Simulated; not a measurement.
The numbers below are computed, except where a source is named.
The francium ion Fr78+, 9 electrons, occupied as [He] 2s2 2p5 (the NIST ground configuration).

Level of theory: scalar-relativistic Kohn-Sham, PBEsol, spin-polarised, spherical densities, finite nucleus; open shells are filled with parallel spins first (spin-orbit coupling, left out, can overturn this in heavy ions); Fermi nuclear charge, rms radius 5.6951 fm (a radial shooting solver on a logarithmic mesh with Libxc functionals).

Energy parts (eV):
part                      energy
total                 -409526.39
kinetic                497462.84
electron-nucleus      -925380.23
Hartree                 22433.38
exchange-correlation    -4042.38

Orbitals (lengths in bohr, moments of r in powers of bohr):
| orbital | occ. | eigenvalue (eV) | <r^4> | <r> |
|---|---|---|---|---|
| 1s up | 1 | -109540.6 | 2.609e-07 | 0.01479 |
| 1s down | 1 | -109521.6 | 2.607e-07 | 0.01479 |
| 2s up | 1 | -26183.98 | 0.00003376 | 0.06112 |
| 2s down | 1 | -26154.64 | 0.00003382 | 0.06115 |
| 2p up | 3 | -23396.81 | 0.00002823 | 0.05583 |
| 2p down | 2 | -23363.03 | 0.00002832 | 0.05586 |

The highest occupied level is 2p down at -23363 eV. Spin moment in Bohr magnetons: 1. The spin density at the nucleus is -247.3 e/bohr^3 (1s -579.2, 2s 331.8). The electron density at the nucleus is 4.31e+06 e/bohr^3 (large components only).

Cost: the run behind this took 0.08 s of wall time on one thread (processor not recorded).
